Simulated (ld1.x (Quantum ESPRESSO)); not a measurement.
revPBE TM dataset for Se (Z = 34), fully relativistic all-electron reference.

| Item | Value |
| --- | --- |
| Element | selenium (Se) |
| Generator | ld1.x (Quantum ESPRESSO) 7.5 |
| Type | norm-conserving Troullier–Martins (Kleinman–Bylander form) |
| Functional | revPBE |
| Relativity | fully relativistic |
| Frozen core | [Ne] 3s2 |
| Valence charge | 22 |
| Reference configuration | 3p6 3d10 4s2 4p3 (charge +1) |
| Partial waves | 3p (bound): rc 1.00 bohr; 3d (bound): rc 1.10 bohr; 4s (bound): rc 1.45 bohr |
| Local potential | the s channel |
| Core correction | none |

Open shells are filled in proportion to 2j + 1 (rel_dist='average').

Occupied shells without a wave of their own: 4p. They enter only through the test configuration that unscreens the potential.

All-electron outer shells of the reference configuration (revPBE, scalar-relativistic, ld1.x):

```
shell  level (eV)  outermost node (bohr)  outermost maximum (bohr)
   3s     -224.08                   0.24                      0.50
   3p     -163.48                   0.21                      0.50
   3d      -63.55                      –                      0.45
   4s      -26.80                   0.70                      1.49
   4p      -15.36                   0.74                      1.75
```

What the tests gave:

* Cutoffs needed: 260 Ry and over 300 Ry (the cutoffs (Ry, on a coarse ladder) from which the occupation-weighted sum of valence levels, in a spherical-Bessel basis at the reference potential, stays within 10 and 1 mRy of its value at 400 Ry)
* Ghost test: no extra level below or beside the all-electron valence levels (p1/2, p3/2, d3/2, d5/2, s, f tested) (spherical-Bessel basis up to 400 Ry, 20 bohr box)
* Configuration tests: 1 of 7 tests not solved or not reliable; not counted: 3p6 3d10 4s1 4p4 (pseudo-atom not self-consistent, printed error -3.6 eV)

The potential misses its own reference levels by up to 3.7 eV, so it is not fit for use.

Generation and tests took about 5.5 s on one core of a shared server CPU.
